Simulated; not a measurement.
Q: Coulomb parameter of the 4d shell of the palladium ion Pd2+ in the model configuration [Kr] 4d7 5p1, as a second difference U = [E(n + 0.5) + E(n - 0.5) - 2 E(n)] / (0.5)^2 with all orbitals relaxed. "Bare": the charge of the atom changes with n. "Screened": the 5p shell takes up the change at fixed total charge, which measures U(4d,4d) + U(5p,5p) - 2 U(4d,5p). All-electron calculation, scalar-relativistic Kohn-Sham, r2SCAN, spin-unpolarised, spherical densities, finite nucleus; meta-GGA in the generalised Kohn-Sham scheme; Fermi nuclear charge, rms radius 4.5318 fm. Program: a radial shooting solver on a logarithmic mesh with Libxc functionals. Estimate both.

A: U(bare) = 13.858 eV, U(screened by 5p) = 3.120 eV, against the Slater integral F0(4d,4d) = 18.732 eV with frozen orbitals.

Cost: 5 timed runs behind this took 0.09 s of wall time each, on one thread (processor not recorded).
